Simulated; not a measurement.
Two members of one family (Oligo(thiazole), silylethynyl ends), computed with an electronic-structure code in the gas phase. Binding counts from free atoms in the multiplicity of their measured ground term, without zero-point energy. The structures are stationary points that may keep the symmetry of their start.

First: C[Si](C)(C)C#Cc1cnc(-c2cnc(-c3cnc(C#C[Si](C)(C)C)s3)s2)s1 (singlet, charge 0, r2SCAN-D4/def2-SVP geometry).

```xyz
48

C     3.412    0.667   -8.394
Si    1.816    1.658   -8.360
C     2.183    3.487   -8.137
C     0.819    1.367   -9.924
C     0.803    1.085   -6.926
C     0.114    0.699   -5.982
C    -0.684    0.255   -4.918
C    -1.975   -0.271   -4.956
N    -2.519   -0.624   -3.775
C    -1.693   -0.394   -2.773
C    -2.029   -0.682   -1.402
C    -3.228   -1.223   -0.945
N    -3.330   -1.410    0.385
C    -2.237   -1.030    1.015
C    -2.076   -1.120    2.443
C    -3.025   -1.607    3.340
N    -2.676   -1.606    4.640
C    -1.460   -1.126    4.816
C    -0.796   -0.987    6.048
C    -0.212   -0.864    7.123
Si    0.600   -0.710    8.778
C     0.659   -2.420    9.551
C     2.331   -0.028    8.527
C    -0.436    0.456    9.823
S    -0.662   -0.632    3.316
S    -0.981   -0.398   -0.046
S    -0.151    0.292   -3.252
H     3.210   -0.411   -8.505
H     3.990    0.808   -7.467
H     4.045    0.983   -9.240
H     1.253    4.078   -8.094
H     2.788    3.866   -8.977
H     2.741    3.672   -7.206
H     0.579    0.299  -10.052
H    -0.130    1.926   -9.902
H     1.386    1.695  -10.811
H    -2.534   -0.400   -5.885
H    -4.046   -1.486   -1.617
H    -4.001   -1.975    3.019
H     1.125   -2.378   10.549
H     1.244   -3.119    8.933
H    -0.353   -2.839    9.667
H     2.305    0.964    8.049
H     2.847    0.078    9.496
H     2.936   -0.694    7.892
H     0.004    0.569   10.828
H    -0.497    1.456    9.365
H    -1.462    0.076    9.943
```

```
           level  HOMO (eV)  LUMO (eV)  gap (eV)  binding per atom (eV)
 PBE-D4/def2-SVP      -5.19      -3.28      1.91                   4.87
PBE0-D4/def2-SVP      -6.05      -2.78      3.27                   4.75
```

Second: C[Si](C)(C)C#Cc1cnc(-c2cnc(-c3cnc(-c4cnc(C#C[Si](C)(C)C)s4)s3)s2)s1 (singlet, charge 0, r2SCAN-D4/def2-SVP geometry).

```xyz
54

C     5.260  -10.164   -0.459
Si    3.468  -10.222   -1.015
C     3.351  -10.729   -2.820
C     2.472  -11.393    0.064
C     2.761   -8.525   -0.836
C     2.300   -7.390   -0.718
C     1.782   -6.093   -0.584
C     2.459   -4.877   -0.538
N     1.700   -3.769   -0.402
C     0.418   -4.064   -0.338
C    -0.627   -3.089   -0.193
C    -2.006   -3.256   -0.112
N    -2.741   -2.135    0.023
C    -1.972   -1.061    0.052
C    -2.502    0.269    0.190
C    -3.848    0.610    0.307
N    -4.123    1.922    0.426
C    -3.026    2.654    0.407
C    -3.031    4.088    0.517
C    -4.163    4.892    0.653
N    -3.949    6.218    0.740
C    -2.663    6.507    0.677
C    -2.101    7.796    0.737
C    -1.604    8.918    0.791
Si   -0.929   10.639    0.876
C    -2.011   11.617    2.057
C    -0.991   11.375   -0.851
C     0.840   10.550    1.500
S    -1.619    5.090    0.497
S    -1.544    1.718    0.237
S    -0.253   -1.393   -0.088
S     0.066   -5.782   -0.443
H     5.727  -11.159   -0.552
H     5.342   -9.849    0.593
H     5.846   -9.458   -1.069
H     2.304  -10.741   -3.164
H     3.910  -10.036   -3.468
H     3.767  -11.741   -2.966
H     1.413  -11.412   -0.238
H     2.515  -11.097    1.124
H     2.864  -12.421   -0.018
H     3.546   -4.799   -0.607
H    -2.502   -4.230   -0.151
H    -4.644   -0.137    0.304
H    -5.174    4.479    0.689
H    -2.000   11.177    3.067
H    -1.657   12.658    2.136
H    -3.057   11.639    1.712
H    -0.606   12.409   -0.843
H    -2.023   11.400   -1.235
H    -0.380   10.791   -1.558
H     1.276   11.560    1.565
H     0.888   10.096    2.502
H     1.473    9.952    0.826
```

**Question.** Estimate the same table for the second.

**Answer.** 
```tsv
level	HOMO (eV)	LUMO (eV)	gap (eV)	binding per atom (eV)
PBE-D4/def2-SVP	-5.14	-3.38	1.76	4.96
PBE0-D4/def2-SVP	-5.98	-2.90	3.08	4.83
```

Timing: 13 timed runs behind this (inputs of 48 to 54 atoms) needed 3.3 to 43 s of wall time each (median 9.6 s), on one NVIDIA H100 GPU, with 2 threads of AMD EPYC 7R13. For example: PBE-D4/def2-SVP single point (5 runs), 4.2 to 12 s each; PBE0-D4/def2-SVP single point (5 runs), 3.3 to 13 s each; r2SCAN-D4/def2-SVP relaxation (2 runs), 26 to 43 s each. Launch command of the longest: `dft run in.yaml --threads 2 --pin off --events-out ev --progress --plain --max-ram 32768MiB --backend cuda --devices 0, --max-vram 18GiB`. The times give a sense of scale, and aren't a controlled comparison. The hosts and some GPUs were shared with other jobs. The program was a development build.
